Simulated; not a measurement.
`C#[C][GeH2][Cl]` + NH₃ → `C#[C][GeH2][NH2]` + HCl  (ligand exchange at a Ge–Cl bond)

Gas-phase electronic energies from the program, PBE0-D4/def2-TZVP geometries. CCSD(T)/CBS is the MP2 limit (def2-TZVPP, def2-QZVPP) plus CCSD(T) − MP2 in def2-TZVPP, frozen cores. This one scheme is used for every species. DFT in def2-TZVPP. For Ge outer-core shells are correlated without core-valence functions, which leaves a few kJ/mol of doubt a bond. Scalar relativity is left out up to krypton. One conformer a species, not always the lowest.

```csv
species,PBE0-D4 energy (Eh)
`C#[C][GeH2][Cl]`,-2614.72368
NH₃,-56.51608
`C#[C][GeH2][NH2]`,-2210.54736
HCl,-460.66564
```

Task: Work out ΔE.

Result: ΔE = (-2210.54736) + (-460.66564) − (-2614.72368) − (-56.51608) = 0.02676 Eh = +0.73 eV. CCSD(T)/CBS gives +0.68 eV.

Largest T1 diagnostic among the species: 0.012.

Leaving LDA and LC-ωPBE aside and taking each functional with its dispersion term where it has one, the values, not all of them listed here, spread over 0.07 eV, from CAM-B3LYP-D4 to B97M-V. LDA lies −0.07 eV from PBE without D4. At CCSD(T), def2-SVP lies −0.06 eV from the extrapolated value and def2-TZVPP −0.03 eV.

Wall-clock times of runs on species here (2 to 9 atoms): PBE0-D4/def2-TZVPP single point (4 runs), 0.2 to 3 s each; PBE0-D4/def2-TZVP vibrational analysis (4 runs), 1.5 s to 2.3 min each. They ran on 2 threads of AMD EPYC 7R13 or Arm Neoverse V2 (where recorded). Some hosts were shared, so the times are rough. The program was a development build.
